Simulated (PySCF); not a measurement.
GaH6NO2, neutral, multiplicity 1. Atoms are numbered in the order given.

```xyz
10

Ga    -0.3042    -0.1342     0.2747
H     -1.4621    -1.1224     0.6495
O      1.3918    -0.3150     0.9429
H      1.4309    -0.5885     1.8697
O     -0.7314     1.5873    -0.1565
H     -0.0797     2.2075     0.2022
N      0.3793    -0.6388    -1.6596
H     -0.0397    -1.4321    -2.1489
H      1.3808    -0.8156    -1.5336
H      0.2620     0.2047    -2.2281
```
Charge 0, spin multiplicity 1.

Geometry optimised at TPSSh-D3(BJ)/def2-SVP. The structure was generated by enumeration; whether it is a known compound was not checked. One conformer was computed; it need not be the lowest.

Method: PySCF with C-PCM-M06-2X/def2-SVP.

The values are the electrostatic part of the solvation free energy, E(continuum) − E(gas) at the gas-phase geometry, in a cavity of scaled van der Waals radii (PySCF's table); cavitation and dispersion terms are not included. A continuum can't describe solvent molecules that bind to the metal. In vacuum the orbital gap is 10.30 eV. The dipole moment in vacuum is 3.74 D.

| solvent | ε | ΔG(elec) (kcal/mol) | dipole (D) | gap (eV) |
|---|---|---|---|---|
| water | 78.36 | (withheld) | (withheld) | (withheld) |
| chlorobenzene | 5.70 | -12.6 | 4.24 | 10.86 |
| cyclohexanone | 15.62 | -14.4 | 4.31 | 10.89 |

### Question
Complete the blanks. (An estimate is asked for; the answer gives what the named calculation found.)

### Answer

- water, ΔG(elec) (kcal/mol): -15.3
- water, dipole (D): 4.35
- water, gap (eV): 10.90
